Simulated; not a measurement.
The nuclear charge of neutral rutherfordium is varied continuously with 104 electrons held in [Rn] 5f14 6d2 7s2. All-electron calculation, Dirac Kohn-Sham, PBEsol, spin-unpolarised, spherical densities, finite nucleus; open shells are shared between the two j in proportion to 2j + 1; Fermi nuclear charge, rms radius 5.95 fm (estimated from 0.836 A^(1/3) + 0.57 fm). Program: a radial shooting solver on a logarithmic mesh with Libxc functionals. By the Hellmann-Feynman theorem dE/dZ = E(electron-nucleus)/Z, the electronic potential at the nucleus (averaged over a nucleus of fixed radius).

Z      E (hartree)  E(electron-nucleus)/Z (hartree)   HOMO  e(HOMO) (eV)  <r> HOMO (bohr)
103.8  -38505.2656                         -992.208  6d5/2        -0.616            3.241
103.9  -38604.5833                         -994.147  6d5/2        -1.221            3.087
104    -38704.0951                         -996.089  6d5/2        -1.876            2.967
104.1  -38803.8012                         -998.034  6d5/2        -2.572            2.867
104.2  -38903.7020                         -999.982  6d5/2        -3.305            2.782
104.3  -39003.7977                         -1001.93  6d5/2        -4.071            2.708
104.4  -39104.0888                         -1003.89  6d5/2        -4.868            2.642
104.5  -39204.5755                         -1005.85  6d5/2        -5.693            2.583
104.6  -39305.2582                         -1007.81  6d5/2        -6.545            2.530
104.7  -39406.1373                         -1009.77  6d5/2        -7.422            2.481
104.8  -39507.2132                         -1011.74  6d5/2        -8.323            2.436
104.9  -39608.4863                         -1013.72  6d5/2        -9.248            2.395
105    -39709.9569                         -1015.70  6d5/2       -10.194            2.356

The central difference of E at Z = 104 is -996.090 hartree, to compare with the third column; the second derivative is -19.4 hartree.

Cost: 13 timed runs behind this took 0.23 to 0.25 s of wall time each (median 0.24 s), on one thread (processor not recorded).
